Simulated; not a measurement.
All-electron atom: Cf2+ in [Rn] 5f10. Calculated with a radial shooting solver on a logarithmic mesh with Libxc functionals: scalar-relativistic Kohn-Sham, SCAN, spin-polarised, spherical densities, finite nucleus; open shells are filled with parallel spins first (spin-orbit coupling, left out, can overturn this in heavy ions); meta-GGA in the generalised Kohn-Sham scheme; Fermi nuclear charge, rms radius 5.84 fm (estimated from 0.836 A^(1/3) + 0.57 fm).

Unscreened Slater integrals over Kohn-Sham orbitals (eV). They are taken over the spin-up orbitals.

integral    value
F0(5f,5f)  21.334
F2(5f,5f)  10.447
F4(5f,5f)  6.7769
F6(5f,5f)  4.9604
F0(5f,6p)  16.818
F2(5f,6p)  7.3557
G2(5f,6p)  4.8906
G4(5f,6p)  3.5771
F0(5f,6s)  19.615
G3(5f,6s)  6.1229
F0(6p,6p)  14.880
F2(6p,6p)  8.1517
F0(6p,6s)  16.374
G1(6p,6s)  10.040
F0(6s,6s)  18.681

Derived for the open shells (J is the average intra-shell exchange parameter used in DFT+U). 5f: F4/F2 = 0.649, F6/F2 = 0.475, J = (286 F2 + 195 F4 + 250 F6)/6435 = 0.8624 eV.

Time and hardware: the run behind this took 0.3 s (wall time) on one thread (processor not recorded).
